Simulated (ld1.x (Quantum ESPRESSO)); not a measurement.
# Building the TM potential for technetium (Wu–Cohen, fully relativistic).

ld1.x (Quantum ESPRESSO) 7.5 was run on this input:

```
&input
   title='Tc', zed=43., rel=2, dft='WC', iswitch=3,
   config='[Kr] 4d5 5s1 5p0', rel_dist='average',
   nld=5, rlderiv=3.75, eminld=-3.0, emaxld=5.0, deld=0.02
 /
 &inputp
   pseudotype=2, tm=.true., lloc=1,
   nlcc=.false.,
   file_pseudopw='Tc.UPF', file_wfcaegen='ae.wfc', file_wfcncgen='nc.wfc', file_beta='beta', file_chi='chi'
 /
3
5S  1  0   1.00   0.00  2.80  2.80  0.0
4D  3  2   5.00   0.00  1.60  1.60  0.0
5P  2  1   0.00   0.00  3.45  3.45  0.0
 &test
   configts(1)='4d5 5s1 5p0'
 /
```

Command:

```bash
ld1.x < Tc.in > Tc.out
```

Resulting log (shortened: banner, matrices, multipoles, cross overlaps and the repeated all-electron block are left out):

```
Program LD1 v.7.5
     --------------------------- All-electron run ----------------------------

     Tc
     dirac relativistic calculation

     atomic number is 43.00
     dft =WC   lsd =0 sic =0 latt =0  beta=0.20 tr2=1.0E-14
     Exchange-correlation= WC
                           (   1   4  11   4   0   0   0)
     mesh =1231 r(mesh) = 100.86670 a.u. xmin = -7.00 dx = 0.01250
     1 Ry =  13.60569312 eV, c = 137.03599908

     n l j   nl                  e(Ry)          e(Ha)          e(eV)
     Spin orbit split results
     1 0 0.5 1S 1( 2.00)     -1533.3687      -766.6843    -20862.5437
     2 0 0.5 2S 1( 2.00)      -219.1936      -109.5968     -2982.2806
     2 1 0.5 2P 1( 2.00)      -202.2151      -101.1076     -2751.2769
     2 1 1.5 2P 1( 4.00)      -193.5222       -96.7611     -2633.0041
     3 0 0.5 3S 1( 2.00)       -38.6266       -19.3133      -525.5418
     3 1 0.5 3P 1( 2.00)       -32.0982       -16.0491      -436.7185
     3 1 1.5 3P 1( 4.00)       -30.6446       -15.3223      -416.9409
     4 0 0.5 4S 1( 2.00)        -5.9459        -2.9730       -80.8987
     4 1 0.5 4P 1( 2.00)        -4.0370        -2.0185       -54.9258
     4 1 1.5 4P 1( 4.00)        -3.8191        -1.9096       -51.9619
     3 2 1.5 3D 1( 4.00)       -19.0782        -9.5391      -259.5716
     3 2 2.5 3D 1( 6.00)       -18.7988        -9.3994      -255.7702
     4 2 1.5 4D 1( 2.00)        -1.0508        -0.5254       -14.2975
     4 2 2.5 4D 1( 3.00)        -1.0291        -0.5145       -14.0014
     5 0 0.5 5S 1( 1.00)        -0.8403        -0.4201       -11.4324
     5 1 0.5 5P 1( 0.00)        -0.5126        -0.2563        -6.9746
     5 1 1.5 5P 1( 0.00)        -0.4953        -0.2476        -6.7382
     Averaged results
     1 0     1S 1( 2.00)     -1533.3687      -766.6843    -20862.5437
     2 0     2S 1( 2.00)      -219.1936      -109.5968     -2982.2806
     2 1     2P 1( 6.00)      -196.4199       -98.2099     -2672.4284
     3 0     3S 1( 2.00)       -38.6266       -19.3133      -525.5418
     3 1     3P 1( 6.00)       -31.1291       -15.5646      -423.5334
     4 0     4S 1( 2.00)        -5.9459        -2.9730       -80.8987
     4 1     4P 1( 6.00)        -3.8917        -1.9459       -52.9498
     3 2     3D 1(10.00)       -18.9105        -9.4553      -257.2908
     4 2     4D 1( 5.00)        -1.0378        -0.5189       -14.1199
     5 0     5S 1( 1.00)        -0.8403        -0.4201       -11.4324
     5 1     5P 1( 0.00)        -0.5010        -0.2505        -6.8170

     final scf error:  3.0E-15 reached in  26 iterations

     Etot =   -8570.664199 Ry,   -4285.332100 Ha, -116609.826953 eV

     Ekin =    8902.876250 Ry,    4451.438125 Ha,  121129.802172 eV
     Encl =  -20689.679471 Ry,  -10344.839735 Ha, -281497.429690 eV
     Eh   =    3471.402864 Ry,    1735.701432 Ha,   47230.842076 eV
     Exc  =    -255.263843 Ry,    -127.631921 Ha,   -3473.041511 eV

     normalization and overlap integrals

     s(1S/1S) =  1.000000  <r> =   0.0343  <r2> =    0.0016  r(max) =   0.0224
     s(2S/2S) =  1.000000  <r> =   0.1493  <r2> =    0.0263  r(max) =   0.1257
     s(2P/2P) =  1.000000  <r> =   0.1271  <r2> =    0.0198  r(max) =   0.0979
     s(2P/2P) =  1.000000  <r> =   0.1318  <r2> =    0.0212  r(max) =   0.1017
     s(3S/3S) =  1.000000  <r> =   0.4154  <r2> =    0.1978  r(max) =   0.3730
     s(3P/3P) =  1.000000  <r> =   0.4092  <r2> =    0.1950  r(max) =   0.3593
     s(3P/3P) =  1.000000  <r> =   0.4198  <r2> =    0.2050  r(max) =   0.3684
     s(4S/4S) =  1.000000  <r> =   1.0573  <r2> =    1.2675  r(max) =   0.9525
     s(4P/4P) =  1.000000  <r> =   1.1516  <r2> =    1.5204  r(max) =   1.0013
     s(4P/4P) =  1.000000  <r> =   1.1820  <r2> =    1.6020  r(max) =   1.0266
     s(3D/3D) =  1.000000  <r> =   0.3971  <r2> =    0.1894  r(max) =   0.3092
     s(3D/3D) =  1.000000  <r> =   0.4006  <r2> =    0.1925  r(max) =   0.3131
     s(4D/4D) =  1.000000  <r> =   1.6605  <r2> =    3.3357  r(max) =   1.2697
     s(4D/4D) =  1.000000  <r> =   1.6791  <r2> =    3.4124  r(max) =   1.2697
     s(5S/5S) =  1.000000  <r> =   3.0087  <r2> =   10.2529  r(max) =   2.6216
     s(5P/5P) =  1.000000  <r> =   3.7534  <r2> =   16.0819  r(max) =   3.1623
     s(5P/5P) =  1.000000  <r> =   3.8494  <r2> =   16.9039  r(max) =   3.2424

     ------------------------ End of All-electron run ------------------------

     --------------------- Generating NC pseudopotential ---------------------

      Generating local pot.: lloc=1, j= 0.50, matching radius rcloc =   3.4500

      Generating local pot.: lloc=1, j= 1.50, matching radius rcloc =   3.4500

     Fully relativistic calculation: |psi|^2

     Wfc 5S LC norm =  0.99995522 SC norm =  0.00004358 missing  0.00000120

     Wfc 4D LC norm =  0.99985932 SC norm =  0.00014066 missing  0.00000002

     Wfc 4D LC norm =  0.99986208 SC norm =  0.00013763 missing  0.00000029

      Wfc   5S  rcut= 2.826  Using Troullier-Martins method

      Wfc   4D  rcut= 1.590  Using Troullier-Martins method

      Wfc   4D  rcut= 1.590  Using Troullier-Martins method

     ------------------- End of pseudopotential generation -------------------

     Computing logarithmic derivative in   3.74368
     Computing logarithmic derivative in   3.74368
     Computing the partial wave expansion
     R is outside the sphere for l=    0 j= 0.50
       no projector for channel:   1
       no projector for channel:   1
     R is outside the sphere for l=    2 j= 1.50
     R is outside the sphere for l=    2 j= 2.50

     ---------------------- Testing the pseudopotential ----------------------

     Tc
     dirac relativistic calculation

     atomic number is 43.00   valence charge is  7.00
     dft =WC   lsd =0 sic =0 latt =0  beta=0.20 tr2=1.0E-14
     mesh =1231 r(mesh) = 100.86670 xmin = -7.00 dx = 0.01250

     n l  j  nl             e AE (Ry)       e PS (Ry)    De AE-PS (Ry)
     3 2 1.5 4D   1( 2.00)       -1.05085       -1.05082       -0.00002
     3 2 2.5 4D   1( 3.00)       -1.02909       -1.02910        0.00002
     1 0 0.5 5S   1( 1.00)       -0.84026       -0.84026        0.00000
     2 1 0.5 5P   1( 0.00)       -0.51263       -0.50085       -0.01178  !
     2 1 1.5 5P   1( 0.00)       -0.49525       -0.50085        0.00559  !

     eps = 3.8E-15  iter = 18

     Etot =   -8570.664199 Ry,   -4285.332100 Ha, -116609.826953 eV
     Etotps =   -22.144459 Ry,     -11.072229 Ha,    -301.290713 eV

     Ekin =      23.377304 Ry,      11.688652 Ha,     318.064427 eV
     Encl =     -34.006663 Ry,     -17.003331 Ha,    -462.684221 eV
     Ehrt =      17.393409 Ry,       8.696704 Ha,     236.649385 eV
     Ecxc =      -4.251070 Ry,      -2.125535 Ha,     -57.838754 eV
     Epseu=     -24.657439 Ry,     -12.328720 Ha,    -335.481550 eV

     ---------------------- End of pseudopotential test ----------------------
```

Generation and configuration tests took about 1.9 s on one core of a shared server CPU.
